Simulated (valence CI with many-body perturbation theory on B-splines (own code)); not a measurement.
# E1 transitions of No⁹⁷⁺

Computed by valence CI with perturbative core correlation (CI+MBPT): three valence electrons over a frozen Dirac-Fock core [He], a basis of 11 s, 11 p, 10 d, 8 f, 5 g, 2 h functions for each j, with the one-electron correlation potential Σ1, the two-electron term Σ2, the three-electron term Σ3, Breit, model QED; selected CI, second order for the rest, scaled by the run's own slope (own B-spline code, finite nucleus).

No measured spectrum was set against this ion. As an estimate, large intervals hold to a few tenths of a per cent, small ones and those within an open d or f shell to about a per cent.

Lines 151 to 200 of 572 in falling wavelength, among levels below 299160 × 10³ cm⁻¹, chosen from the strongest by gf and those to the six lowest levels. Wavelengths and rates use the calculated energies. Electric multipoles are in the length gauge, E1 and E2 with the static RPA response of the core. Weak lines are less certain than strong ones. Lines between different terms over intervals too small for the method are left out, as are lines whose strength nearly cancels. The highest levels of a list are the least certain.

Levels are named by their leading jj configuration (3d3/2^4 stands for four electrons in 3d with j = 3/2), which in mixed levels can hold well under half, so a name can repeat and another be missing. Letters in brackets count levels of one name in rising energy.

| λ vac (nm) | Upper | Lower | A (s⁻¹) | log gf | Branch % |
| --- | --- | --- | --- | --- | --- |
| 0.4658 | (2p1/2^2 5s) J=1/2 | (2p1/2^2 4p3/2) J=3/2 | 1.09e+14 | -0.15 | 19.7 |
| 0.4658 | (2s 2p1/2 5s) J=1/2 [a] | (2s 2p1/2 4p3/2) J=3/2 [a] | 1.14e+14 | -0.13 | 19.4 |
| 0.4657 | (2s 2p1/2 5p1/2) J=1/2 [b] | (2s 2p1/2 4d3/2) J=3/2 [b] | 3.33e+13 | -0.66 | 5.8 |
| 0.4654 | (2s^2 5s) J=1/2 | (2s^2 4p3/2) J=3/2 | 1.14e+14 | -0.13 | 18.5 |
| 0.4653 | (2s 2p1/2 5s) J=1/2 [b] | (2s 2p1/2 4p3/2) J=1/2 | 5.00e+13 | -0.49 | 8.8 |
| 0.4651 | (2s 2p1/2 5s) J=1/2 [b] | (2s 2p1/2 4p3/2) J=3/2 [b] | 6.37e+13 | -0.38 | 11.2 |
| 0.4316 | (2p1/2^2 5p3/2) J=3/2 | (2p1/2^2 4d5/2) J=5/2 | 1.54e+13 | -0.77 | 3.0 |
| 0.4298 | (2s 2p1/2 5p3/2) J=3/2 [b] | (2s 2p1/2 4d5/2) J=5/2 [b] | 1.97e+13 | -0.66 | 4.1 |
| 0.4294 | (2s 2p1/2 5p3/2) J=3/2 [a] | (2s 2p1/2 4d5/2) J=5/2 [a] | 2.51e+13 | -0.56 | 7.5 |
| 0.4294 | (2s^2 5p3/2) J=3/2 | (2s^2 4d5/2) J=5/2 | 2.56e+13 | -0.55 | 14.7 |
| 0.4279 | (2s 2p1/2 5p3/2) J=5/2 | (2s 2p1/2 4d5/2) J=7/2 | 1.55e+13 | -0.59 | 9.3 |
| 0.4201 | (2s 2p1/2 5g7/2) J=5/2 | (2s 2p1/2 4f7/2) J=5/2 | 1.25e+13 | -0.70 | 3.0 |
| 0.4199 | (2s 2p1/2 5g7/2) J=7/2 [b] | (2s 2p1/2 4f7/2) J=7/2 [b] | 1.20e+13 | -0.60 | 2.9 |
| 0.4198 | (2s 2p1/2 5g7/2) J=7/2 [a] | (2s 2p1/2 4f7/2) J=7/2 [a] | 1.37e+13 | -0.54 | 3.3 |
| 0.4197 | (2s^2 5g7/2) J=7/2 | (2s^2 4f7/2) J=7/2 | 1.37e+13 | -0.54 | 3.3 |
| 0.4197 | (2p1/2^2 5g7/2) J=7/2 | (2p1/2^2 4f7/2) J=7/2 | 1.07e+13 | -0.65 | 2.6 |
| 0.4196 | (2s 2p1/2 5g7/2) J=9/2 | (2s 2p1/2 4f7/2) J=9/2 | 1.30e+13 | -0.46 | 3.2 |
| 0.4169 | (2p1/2^2 5g9/2) J=9/2 | (2s 2p3/2 3d5/2) J=7/2 [b] | 8.55e+13 | 0.35 | 21.2 |
| 0.4162 | (2s 2p1/2 5g9/2) J=7/2 | (2s 2p1/2 4f7/2) J=5/2 | 3.65e+14 | 0.88 | 90.6 |
| 0.4160 | (2s 2p1/2 5g9/2) J=9/2 [b] | (2s 2p1/2 4f7/2) J=7/2 [b] | 3.71e+14 | 0.98 | 92.3 |
| 0.4160 | (2s 2p1/2 5g9/2) J=7/2 | (2s 2p1/2 4f7/2) J=7/2 [b] | 2.43e+13 | -0.30 | 6.0 |
| 0.4160 | (2s 2p1/2 5g9/2) J=9/2 [a] | (2s 2p1/2 4f7/2) J=7/2 [a] | 3.91e+14 | 1.01 | 97.1 |
| 0.4158 | (2s^2 5g9/2) J=9/2 | (2s^2 4f7/2) J=7/2 | 3.91e+14 | 1.01 | 97.2 |
| 0.4158 | (2p1/2^2 5g9/2) J=9/2 | (2p1/2^2 4f7/2) J=7/2 | 3.06e+14 | 0.90 | 75.9 |
| 0.4158 | (2s 2p1/2 5g9/2) J=11/2 | (2s 2p1/2 4f7/2) J=9/2 | 3.91e+14 | 1.08 | 97.2 |
| 0.4158 | (2s 2p1/2 5g9/2) J=9/2 [b] | (2s 2p1/2 4f7/2) J=9/2 | 1.95e+13 | -0.30 | 4.8 |
| 0.4124 | (2s 2p1/2 5f5/2) J=5/2 [b] | (2s 2p1/2 4d5/2) J=5/2 [b] | 1.08e+13 | -0.78 | 1.5 |
| 0.4120 | (2s 2p1/2 5f5/2) J=5/2 [a] | (2s 2p1/2 4d5/2) J=5/2 [a] | 1.57e+13 | -0.62 | 2.1 |
| 0.4117 | (2s^2 5f5/2) J=5/2 | (2s^2 4d5/2) J=5/2 | 1.62e+13 | -0.61 | 2.1 |
| 0.4106 | (2s 2p1/2 5f5/2) J=7/2 | (2s 2p1/2 4d5/2) J=7/2 | 1.03e+13 | -0.68 | 1.4 |
| 0.4082 | (2s 2p1/2 5f7/2) J=9/2 | (2s 2p3/2 3d3/2) J=7/2 | 7.45e+13 | 0.27 | 10.6 |
| 0.4080 | (2p1/2^2 5f7/2) J=7/2 | (2p1/2^2 4d5/2) J=5/2 | 1.40e+14 | 0.45 | 20.2 |
| 0.4075 | (2s 2p1/2 5g7/2) J=5/2 | (2s 2p1/2 4f5/2) J=3/2 | 3.45e+14 | 0.71 | 83.3 |
| 0.4073 | (2p1/2^2 5g7/2) J=7/2 | (2p1/2^2 4f5/2) J=5/2 | 3.88e+14 | 0.89 | 93.8 |
| 0.4073 | (2s 2p1/2 5g7/2) J=7/2 [b] | (2s 2p1/2 4f5/2) J=5/2 [b] | 3.56e+14 | 0.85 | 85.9 |
| 0.4073 | (2s 2p1/2 5g7/2) J=5/2 | (2s 2p1/2 4f5/2) J=5/2 [b] | 4.26e+13 | -0.20 | 10.3 |
| 0.4072 | (2s 2p1/2 5g7/2) J=7/2 [a] | (2s 2p1/2 4f5/2) J=5/2 [a] | 3.87e+14 | 0.89 | 93.5 |
| 0.4071 | (2s 2p1/2 5f7/2) J=5/2 | (2s 2p3/2 3d3/2) J=3/2 [a] | 2.90e+13 | -0.36 | 4.2 |
| 0.4070 | (2s^2 5g7/2) J=7/2 | (2s^2 4f5/2) J=5/2 | 3.87e+14 | 0.89 | 93.6 |
| 0.4070 | (2s 2p1/2 5g7/2) J=9/2 | (2s 2p1/2 4f5/2) J=7/2 | 3.87e+14 | 0.98 | 93.7 |
| 0.4069 | (2s 2p1/2 5g7/2) J=7/2 [b] | (2s 2p1/2 4f5/2) J=7/2 | 3.19e+13 | -0.20 | 7.7 |
| 0.4062 | (2s 2p1/2 5f7/2) J=5/2 | (2s 2p1/2 4d5/2) J=3/2 | 1.82e+14 | 0.43 | 26.1 |
| 0.4061 | (2s 2p1/2 5f7/2) J=7/2 [b] | (2s 2p1/2 4d5/2) J=5/2 [b] | 1.96e+14 | 0.59 | 28.1 |
| 0.4060 | (2s 2p1/2 5f7/2) J=5/2 | (2s 2p1/2 4d5/2) J=5/2 [b] | 2.31e+13 | -0.46 | 3.3 |
| 0.4057 | (2s 2p1/2 5f7/2) J=7/2 [a] | (2s 2p1/2 4d5/2) J=5/2 [a] | 2.31e+14 | 0.66 | 33.0 |
| 0.4057 | (2s 2p1/2 5f7/2) J=7/2 [b] | (2s 2p3/2 3d3/2) J=5/2 [a] | 2.00e+13 | -0.40 | 2.9 |
| 0.4054 | (2s^2 5f7/2) J=7/2 | (2s^2 4d5/2) J=5/2 | 2.37e+14 | 0.67 | 33.6 |
| 0.4043 | (2s 2p1/2 5f7/2) J=9/2 | (2s 2p1/2 4d5/2) J=7/2 | 1.63e+14 | 0.60 | 23.3 |
| 0.4042 | (2s 2p1/2 5f7/2) J=7/2 [b] | (2s 2p1/2 4d5/2) J=7/2 | 1.33e+13 | -0.58 | 1.9 |
| 0.4041 | (2p1/2^2 5f7/2) J=7/2 | (2p1/2 2p3/2 3d3/2) J=5/2 [b] | 9.61e+13 | 0.27 | 13.8 |

(1) How does gf follow from A for the line at 0.4042 nm?

Results:

(1) gf = 1.4992 × (2J+1)_upper × A / σ², with σ = 24737955 cm⁻¹ and 2J+1 = 8: gf = 0.260.

Cost: the calculation behind this took 98 s on one thread of Arm Neoverse V1. The host was shared with other jobs, which can slow a run.
